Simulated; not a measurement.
The numbers below are computed, except where a source is named.
Bk, 97 electrons, occupied as [Rn] 5f9 7s2.

Level of theory: Dirac Kohn-Sham, PBE, spin-unpolarised, spherical densities, finite nucleus; open shells are shared between the two j in proportion to 2j + 1; Fermi nuclear charge, rms radius 5.82 fm (estimated from 0.836 A^(1/3) + 0.57 fm) (a radial shooting solver on a logarithmic mesh with Libxc functionals).

Energy parts (Ry):
total: -64398.1645
kinetic: 81197.8264
electron-nucleus: -168385.7651
Hartree: 23847.2289
exchange-correlation: -1057.4546

Orbitals (lengths in bohr, moments of r in powers of bohr; <r^-3> diverges for s and p1/2):
| orbital | occ. | eigenvalue (Ry) | <r^-3> | small-component weight |
|---|---|---|---|---|
| 1s1/2 | 2 | -9679.684 | - | 1.44e-01 |
| 2s1/2 | 2 | -1845.111 | - | 3.44e-02 |
| 2p1/2 | 2 | -1784.871 | - | 3.46e-02 |
| 2p3/2 | 4 | -1417.666 | 42910 | 2.86e-02 |
| 3s1/2 | 2 | -473.5345 | - | 1.19e-02 |
| 3p1/2 | 2 | -445.4998 | - | 1.19e-02 |
| 3p3/2 | 4 | -359.7203 | 10890 | 1.01e-02 |
| 3d3/2 | 4 | -315.2427 | 1950 | 9.99e-03 |
| 3d5/2 | 6 | -298.3854 | 1452 | 9.56e-03 |
| 4s1/2 | 2 | -124.2472 | - | 4.41e-03 |
| 4p1/2 | 2 | -111.2925 | - | 4.31e-03 |
| 4p3/2 | 4 | -88.33621 | 2961 | 3.62e-03 |
| 4d3/2 | 4 | -67.73724 | 503.0 | 3.41e-03 |
| 4d5/2 | 6 | -63.59603 | 363.8 | 3.25e-03 |
| 4f5/2 | 6 | -36.46551 | 92.81 | 2.91e-03 |
| 4f7/2 | 8 | -35.33882 | 86.23 | 2.84e-03 |
| 5s1/2 | 2 | -28.13130 | - | 1.49e-03 |
| 5p1/2 | 2 | -22.88089 | - | 1.39e-03 |
| 5p3/2 | 4 | -17.11012 | 740.3 | 1.14e-03 |
| 5d3/2 | 4 | -9.39622 | 106.5 | 9.31e-04 |
| 5d5/2 | 6 | -8.53708 | 75.65 | 8.76e-04 |
| 6s1/2 | 2 | -3.96745 | - | 3.58e-04 |
| 6p1/2 | 2 | -2.43126 | - | 2.83e-04 |
| 6p3/2 | 4 | -1.54298 | 105.2 | 2.00e-04 |
| 5f5/2 | 3.85714 | -0.31693 | 9.357 | 4.28e-04 |
| 7s1/2 | 2 | -0.29015 | - | 3.47e-05 |
| 5f7/2 | 5.14286 | -0.21011 | 8.311 | 4.02e-04 |
| 7p1/2 | 0 | -0.09736 | - | 1.63e-05 |
| 6d3/2 | 0 | -0.08738 | 4.088 | 5.07e-05 |
| 6d5/2 | 0 | -0.05790 | 2.353 | 3.93e-05 |
| 7p3/2 | 0 | -0.05765 | 4.665 | 1.11e-05 |

The highest occupied level is 5f7/2 at -2.859 eV. Summed over all electrons, <r^2> = 92.93 bohr^2, which gives a Langevin (diamagnetic) susceptibility term of -73.6 x 10^-6 cm^3/mol. The density falls to 0.001 e/bohr^3 at r = 5.12 bohr.

Time and hardware: the calculation behind this took 0.28 s (wall time) on one thread (processor not recorded).
